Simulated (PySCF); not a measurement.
[PySCF 2.14.0 with density-fitted response routines: geometry from GFN2-xTB; shieldings: GIAO PBE0/pcSseg-1; one averaged value for each set of equivalent atoms; in vacuum; non-relativistic; one conformer]

δ = σ(ref) − σ, references computed at the same level: ¹H (σ = 31.72 ppm), ¹³C (σ = 186.93 ppm) vs TMS. Shifts are as computed. Against solution values, carbons near 30 ppm lie about +3 ppm off and those near 130 ppm about +5 ppm. Of 1211 compounds with measured shifts, 218 miss one by over three times the rms of a fit or turn the order of signals round; such compounds aren't used in these exercises. OH and NH positions are gas-phase values without hydrogen bonding to other molecules.

**Question.** Order these molecules by the shift of their most shielded carbon-bound hydrogen, lowest δ first.
A. N[Si@@H]1CO[C@@H](C=O)[SiH2]N1
B. CCc1cnnc(C)n1
C. COC(=O)c1nncn1C
D. C=C(F)[Si]1(F)[SiH2]O[SiH2]1
E. CC(C)c1ccnnn1
F. F/C=C(/F)[C@@H]([SiH3])C1CC1

**Answer.** F (0.19 ppm, hydrogen on a three-membered-ring carbon), B (1.32 ppm, hydrogen on a methyl carbon), E (1.63 ppm, hydrogen on a methyl carbon), A (3.32 ppm, hydrogen on an sp3 CH2 bonded to O and Si), C (4.04 ppm, hydrogen on a methyl carbon bonded to N), D (5.57 ppm, hydrogen on a terminal =CH2 carbon).

**Question.** Order these molecules by the shift of their most shielded carbon, lowest δ first.
A. Cn1ncc(C2CC2)n1
B. N[Si@@H]1CO[C@@H](C=O)[SiH2]N1
C. CCc1cnnc(C)n1
D. CC(C)c1ccnnn1
E. C=C(F)[Si]1(F)[SiH2]O[SiH2]1
F. COC(=O)c1nncn1C

**Answer.** A (10.3 ppm, three-membered-ring carbon), C (19.3 ppm, methyl carbon), D (25.5 ppm, methyl carbon), F (34.5 ppm, methyl carbon bonded to N), B (63.3 ppm, sp3 CH2 bonded to O and Si), E (115.7 ppm, terminal =CH2 carbon).

**Question.** How many ¹³C and ¹H signals does each give (equivalence by symmetry and fast rotation, but not about amide C–N or C=N bonds)? `C=C(F)[Si]1(F)[SiH2]O[SiH2]1`, `F/C=C(/F)[C@@H]([SiH3])C1CC1`, `COC(=O)c1nncn1C`, `CCc1cnnc(C)n1`, `CC(C)c1ccnnn1`, `N[Si@@H]1CO[C@@H](C=O)[SiH2]N1`, `Cn1ncc(C2CC2)n1`

**Answer.** C=C(F)[Si]1(F)[SiH2]O[SiH2]1: 2 C, 4 H; F/C=C(/F)[C@@H]([SiH3])C1CC1: 6 C, 8 H; COC(=O)c1nncn1C: 5 C, 3 H; CCc1cnnc(C)n1: 6 C, 4 H; CC(C)c1ccnnn1: 5 C, 4 H; N[Si@@H]1CO[C@@H](C=O)[SiH2]N1: 3 C, 9 H; Cn1ncc(C2CC2)n1: 5 C, 5 H.

Timing: 7 timed runs behind this (PBE0/pcSseg-1 NMR shielding; inputs of 14 to 19 atoms) took 38 to 68 s of wall time each (median 49 s), on one thread of various Arm Neoverse and Intel Xeon processors. The hosts were shared with other jobs, which can slow a run.
